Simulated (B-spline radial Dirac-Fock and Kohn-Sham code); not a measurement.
X-ray scattering factor of Pm

System: the free promethium atom, configuration [Xe] 4f6 6s1 (not the ground configuration).

Method: Dirac-Fock densities. Computed with a B-spline atomic structure program. f₀ is the Fourier transform of the spherical electron density, S the Waller-Hartree incoherent function, and s = sin θ/λ.

| s (Å⁻¹) | f₀ | S |
| --- | --- | --- |
| 0 | 61.000 | 0.000 |
| 0.06 | 59.158 | 2.272 |
| 0.07 | 58.613 | 2.816 |
| 0.09 | 57.435 | 3.919 |
| 0.11 | 56.175 | 5.047 |
| 0.14 | 54.172 | 6.760 |
| 0.17 | 52.070 | 8.421 |
| 0.21 | 49.216 | 10.489 |
| 0.27 | 45.098 | 13.330 |
| 0.33 | 41.410 | 15.921 |
| 0.42 | 36.746 | 19.290 |
| 0.52 | 32.494 | 22.391 |
| 0.65 | 27.936 | 25.862 |
| 0.81 | 23.529 | 29.652 |
| 1.02 | 19.527 | 34.014 |
| 1.27 | 16.550 | 38.277 |
| 1.58 | 13.913 | 42.131 |
| 1.98 | 10.906 | 45.573 |
| 2.47 | 7.982 | 48.632 |
| 3.08 | 5.917 | 51.428 |
| 3.85 | 4.751 | 53.927 |
| 4.81 | 3.811 | 56.036 |
| 6 | 2.779 | 57.665 |

f₀ starts at the number of electrons, 61, and has fallen to half at s ≈ 0.58 Å⁻¹. The sum of ⟨r²⟩ over the electrons is 82.32 bohr². It fixes the forward electron scattering factor, f_e(0) = (a₀/3)Σ⟨r²⟩ = 14.520 Å.
